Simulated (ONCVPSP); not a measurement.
## Building the ONCV potential for Cu (Z = 29) (PBE, scalar-relativistic).

Cu (Z = 29), optimised norm-conserving Vanderbilt (ONCV), made with ONCVPSP 4.0.1 (PBE, scalar-relativistic). Core [Ne], reference 3s2 3p6 3d10 4s1. Waves: 3s+4s: rc 1.20 bohr, ncon 4, nbas 8, qcut 11.8 1/bohr, 3 projectors, debl 3.9 Ha; 3p: rc 0.90 bohr, ncon 4, nbas 7, qcut 16.9 1/bohr, 2 projectors, debl 1.7 Ha; 3d: rc 1.10 bohr, ncon 4, nbas 8, qcut 16.4 1/bohr, 1 projector. Local part: polynomial inside 0.65 bohr (lpopt 5, dvloc0 1 Ha). Core correction: Teter function fitted to the true core (icmod 2), fcfact 0.6.

In the p channel the program set the typed energies aside and used -2.651, 0.250 Ha.

All-electron outer shells of the reference configuration (PBE, scalar-relativistic, ld1.x):

```json
{"shell": "2p", "level (eV)": "-916.98", "outermost node (bohr)": "–", "outermost maximum (bohr)": "0.16"}
{"shell": "3s", "level (eV)": "-114.70", "outermost node (bohr)": "0.29", "outermost maximum (bohr)": "0.61"}
{"shell": "3p", "level (eV)": "-72.14", "outermost node (bohr)": "0.26", "outermost maximum (bohr)": "0.62"}
{"shell": "3d", "level (eV)": "-5.04", "outermost node (bohr)": "–", "outermost maximum (bohr)": "0.60"}
{"shell": "4s", "level (eV)": "-4.61", "outermost node (bohr)": "0.89", "outermost maximum (bohr)": "2.27"}
```

(1) Estimate the cutoffs (Ha) at which the residual kinetic energy of the hardest occupied pseudo-wave falls to 1 and 0.1 mHa per electron.

(2) What does a ghost test show?

(3) Which valence shell sets the plane-wave cutoff?

Answers

(1) 91 Ha and 104 Ha.

(2) No bound ghost flagged; GHOST(+) flags only above 600 eV.

(3) 3d: 91 Ha for 1 mHa per electron, against 72 Ha for 3p.

Its largest configuration-test error is -2.7 meV (3s2 3p6 3d9 4s0). 1 of 4 tests not solved or not reliable.

Cost: the ONCVPSP run behind this took 3 s on one thread (processor not recorded).
